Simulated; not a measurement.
Values are calculated unless marked as measured or tabulated.
Ra IV, configuration [Hg] 6p4 7s1 (not the ground configuration). Level of theory: non-relativistic Kohn-Sham, PBEsol, spin-polarised, spherical densities, point nucleus; open shells are filled with parallel spins first (spin-orbit coupling, left out, can overturn this in heavy ions); relativity is left out, which matters for an element this heavy (a radial shooting solver on a logarithmic mesh with Libxc functionals).

Normalised radial functions P(r) = r R(r), r in bohr:

r         5d down
0.003217   0.0003
0.004431   0.0007
0.006053   0.0016
0.008269   0.0038
0.01139    0.0092
0.01556    0.0207
0.02125    0.0448
0.02927    0.0929
0.03999    0.1741
0.05463    0.2903
0.07523    0.4107
0.1028     0.4337
0.1404     0.2369
0.1934    -0.2075
0.2642    -0.6000
0.3609    -0.5116
0.497      0.1834
0.679      0.9422
0.9276     1.1669
1.277      0.8051
1.745      0.3406
2.384      0.0836
3.283      0.0097
4.485      0.0005
6.128      0.0000
8.438      0.0000
11.53      0.0000

5d down: eigenvalue -104.17 eV, 2 radial nodes at r = 0.169, 0.464 bohr, <r> = 0.980 bohr, 90 % of the charge inside 1.43 bohr.

Cost: the run behind this took 0.34 s of wall time on one thread (processor not recorded).
